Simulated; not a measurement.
Geometry (Å), basis def2-TZVPD:
```xyz
4

F     -0.31728    -1.92211     0.06730
As    -0.29154     0.02051     0.07327
F      1.44154    -0.10142    -0.36228
F     -0.05527     1.94832     0.02633
```

Output of a run of the program:

```
WARN dft: RAYON_NUM_THREADS=1 ignored (pool sized by the plan → 1); use --threads N
Functional definition: B2PLYP
integrals: 0.29 GiB planned
1119 factors; integrals over basis functions are off by at most 1.1e-3 eV
mean field: 1.25 GiB planned
mean field evaluation 1: about -68973.8649 eV, gradient 1.8e1 eV
mean field evaluation 2: about -68973.9544 eV, gradient 1.8e1 eV
mean field evaluation 4: about -68975.2568 eV, gradient 3.4e0 eV
mean field evaluation 8: about -68975.3027 eV, gradient 1.3e-1 eV
mean field evaluation 16: about -68975.3030 eV, gradient 2.3e-4 eV
mean field -68975.30301107 eV, -2534.7956325174 hartree, gradient 3.9e-6 eV, S^2 0.759900; 0 other end points of the search recorded, 0 dependent functions left out
17 core orbitals not correlated
reference -68975.30316403 eV, -2534.7956381383 hartree; 14, 13 occupied and 143, 144 virtual orbitals, 1119 factors
second order -30.10211745 eV of doubles, -0.00000000 eV of singles
Total energy: -68983.43073574 eV, -2535.0943208896 hartree
```

### Question
Write an input that produces this run.

### Answer
Several could match; the one computed here: 
Input:
```yaml
crystal:
  periodic: [false, false, false]
  atoms:
    - {symbol: F, position_ang: [-0.31727713, -1.92210696, 0.06729578]}
    - {symbol: As, position_ang: [-0.29154349, 0.02051173, 0.07326886]}
    - {symbol: F, position_ang: [1.44153628, -0.10142020, -0.36227777]}
    - {symbol: F, position_ang: [-0.05526635, 1.94831749, 0.02632949]}
basis:
  gaussian:
    orbitals: def2-TZVPD
hamiltonian:
  xc: {name: B2PLYP}
total_charge: -1
magnetization: {spin_polarized: true, initial_magnetization: 1}
correlation: {electrons: outside_noble_gas}
```
